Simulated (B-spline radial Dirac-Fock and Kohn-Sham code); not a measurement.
Photoemission from Md³⁺ at 1640 eV, detector at θ = 54.7°, φ = 0°

System: the Md³⁺ ion, configuration [Rn] 5f12. The computed values come from a radial finite-basis atomic code: Dirac-Hartree-Slater photoionisation with a Latter tail; cross sections with all multipoles, angular parameters from the dipole term and its interference with E2. Thresholds are orbital energies of the model. For linearly polarised light dσ/dΩ = σ/(4π) [1 + β P₂(cos θ) + (δ + γ cos²θ) sin θ cos φ], with θ from the polarisation vector and φ the angle between the beam and the projection of the electron momentum on the plane normal to the polarisation. The dipole factor is 1 + βP₂ and the non-dipole term is the rest of the bracket. Open shells are filled statistically over j.

| subshell | threshold (eV) | σ (kb) | β | γ | δ | dipole factor | non-dipole term | dσ/dΩ (kb/sr) |
| --- | --- | --- | --- | --- | --- | --- | --- | --- |
| 4p3/2 | 1437.7 | 107 | 0.14 | 0.01 | 0.187 | 1.000 | +0.154 | 9.79 |
| 4d3/2 | 1134.0 | 155 | 0.22 | 0.15 | 0.149 | 1.000 | +0.163 | 14.3 |
| 4d5/2 | 1062.4 | 242 | 0.68 | 0.25 | 0.091 | 1.001 | +0.143 | 22.1 |
| 4f5/2 | 660.8 | 381 | 0.82 | -0.05 | 0.035 | 1.001 | +0.016 | 30.9 |
| 4f7/2 | 640.6 | 484 | 0.85 | -0.04 | 0.038 | 1.001 | +0.020 | 39.3 |
| 5s | 497.9 | 9.75 | 1.27 | 0.77 | 0.005 | 1.001 | +0.215 | 0.944 |
| 5p1/2 | 417.7 | 7.89 | 1.06 | 0.82 | -0.003 | 1.001 | +0.221 | 0.767 |
| 5p3/2 | 311.5 | 34.7 | 1.11 | 0.38 | 0.008 | 1.001 | +0.109 | 3.06 |
| 5d3/2 | 192.9 | 38.6 | 0.92 | 0.13 | 0.002 | 1.001 | +0.037 | 3.19 |
| 5d5/2 | 177.1 | 57.2 | 1.25 | 0.08 | 0.002 | 1.001 | +0.023 | 4.66 |
| 5f5/2 | 45.02 | 33.0 | 1.06 | 0.04 | 0.039 | 1.001 | +0.042 | 2.74 |
| 5f7/2 | 42.53 | 41.0 | 1.08 | 0.04 | 0.042 | 1.001 | +0.045 | 3.42 |
| 6s | 98.24 | 2.31 | 1.36 | 0.73 | 0.002 | 1.001 | +0.200 | 0.221 |
| 6p1/2 | 73.29 | 1.65 | 1.23 | 0.77 | -0.018 | 1.001 | +0.194 | 0.157 |
| 6p3/2 | 55.50 | 5.73 | 1.20 | 0.34 | -0.001 | 1.001 | +0.092 | 0.498 |
